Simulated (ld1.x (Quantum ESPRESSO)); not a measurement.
## Transferability test, PAW potential for chlorine

```json
{"Element": "chlorine (Cl)", "Generator": "ld1.x (Quantum ESPRESSO) 7.5", "Type": "PAW", "Functional": "PBE", "Relativity": "scalar-relativistic", "Frozen core": "[He]", "Valence charge": "15", "Reference configuration": "2s2 2p6 3s2 3p4.5 (charge +0.5)", "Partial waves": "2s (bound): rcut 0.60, rcutus 0.70 bohr; 3s (bound): rcut 0.60, rcutus 0.70 bohr; 2p (bound): rcut 0.60, rcutus 0.70 bohr; 3p (bound): rcut 0.60, rcutus 0.70 bohr", "Local potential": "all-electron potential smoothed inside 0.55 bohr (lloc = -2)", "Core correction": "Bessel-smoothed model core, default radius (core density twice the valence density)", "Augmentation charge": "PSQ, inside the norm-conserving radii"}
```

Energies are relative to the spin-unpolarised reference configuration 2s2 2p6 3s2 3p4.5; without spin polarisation the order of configurations can differ from experiment. Not all tests gave a result: test run stopped at test 6 of 7 (negative rho). The frozen-core shift is the all-electron ΔE with the core orbitals held at their reference shape minus the fully relaxed ΔE.

Its overlap operator is not positive definite in a basis up to 400 Ry (lowest eigenvalue s -13.00), so the file is unfit for use: the generalised eigenproblem breaks down once the basis is large enough, and its test numbers describe a broken file.

```csv
valence configuration,charge,ΔE all-electron (eV),error AE − PS (meV),frozen-core shift (meV)
2s2 2p6 3s2 3p5,0,-5.583,-0.2,0.0
2s2 2p6 3s2 3p4,+1,8.293,+0.1,0.0
2s2 2p6 3s2 3p3,+2,33.740,-0.6,0.0
2s2 2p6 3s2 3p1,+4,124.290,-14,+0.1
2s2 2p6 3s2 3p2,+3,72.047,-4.4,0.0
```

Levels in the configuration 2s2 2p6 3s2 3p5:

```json
{"level": "2s", "all-electron (eV)": "-252.697", "pseudo (eV)": "-252.673"}
{"level": "2p", "all-electron (eV)": "-191.630", "pseudo (eV)": "-191.603"}
{"level": "3s", "all-electron (eV)": "-20.692", "pseudo (eV)": "-20.690"}
{"level": "3p", "all-electron (eV)": "-8.595", "pseudo (eV)": "-8.594"}
```

The ghost test of this file was not conclusive.

Cost: the run behind this took 1.6 s of wall time on one thread (processor not recorded).
